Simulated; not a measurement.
Np3+, configuration [Rn] 5f3.5 6f0.5 (fractional occupations, a model configuration). Calculated with a radial shooting solver on a logarithmic mesh with Libxc functionals: Dirac Kohn-Sham, revPBE, spin-unpolarised, spherical densities, point nucleus; open shells are shared between the two j in proportion to 2j + 1. Some entries of the table are withheld. Estimate them.

orbital      occ.  eigenvalue (eV)  <r^2> (bohr^2)  <1/r> (bohr^-1)
1s1/2           2        -118969.3       0.0002533            125.6
2s1/2           2        -22332.25        0.003728            31.79
2p1/2           2        -21534.63        0.002565            31.65
2p3/2           4        -17492.68        0.003729            23.07
3s1/2           2        -5678.633         0.02413            11.54
3p1/2           2        -5317.761         0.02167            11.43
3p3/2           4        -4383.683         0.02778            9.158
3d3/2           4        -3818.003         0.02082            9.062
3d5/2           6        -3629.772         0.02244            8.610
4s1/2           2        -1477.869          0.1117            4.946
4p1/2           2        -1315.053          0.1113            4.829
4p3/2           4        -1070.198          0.1386            4.050
4d3/2           4        -812.6431          0.1376            3.870
4d5/2           6        -767.7919          0.1463            3.712
4f5/2           6        -429.1994          0.1391            3.449
4f7/2           8        -417.4005          0.1434            3.389
5s1/2           2        -352.0651          0.4771            2.200
5p1/2           2        -288.4491             (1)            2.086
5p3/2           4        -229.7276             (2)            1.797
5d3/2           4        -136.8536          0.8113            1.577
5d5/2           6        -128.0986          0.8652            1.517
6s1/2           2         -76.3544           2.259           0.9377
6p1/2           2         -57.4975           2.774           0.8377
6p3/2           4         -47.2695           3.545           0.7241
5f5/2         1.5         -31.3493             (3)            1.014
5f7/2           2         -30.2985             (4)           0.9906
6d3/2           0         -25.2592           6.429           0.5327
6d5/2           0         -24.2985           6.883           0.5133
7s1/2           0         -23.7328           11.30           0.4012
6f5/2    0.214286         -10.4212           26.89           0.2541
6f7/2    0.285714         -10.3568           27.37           0.2525

Answer. 
(1) 5p1/2 <r^2> (bohr^2): 0.5175
(2) 5p3/2 <r^2> (bohr^2): 0.6442
(3) 5f5/2 <r^2> (bohr^2): 2.025
(4) 5f7/2 <r^2> (bohr^2): 2.121

Time and hardware: the run behind this took 0.36 s on one thread of Arm Neoverse N1. The host was shared, so the time is rough.
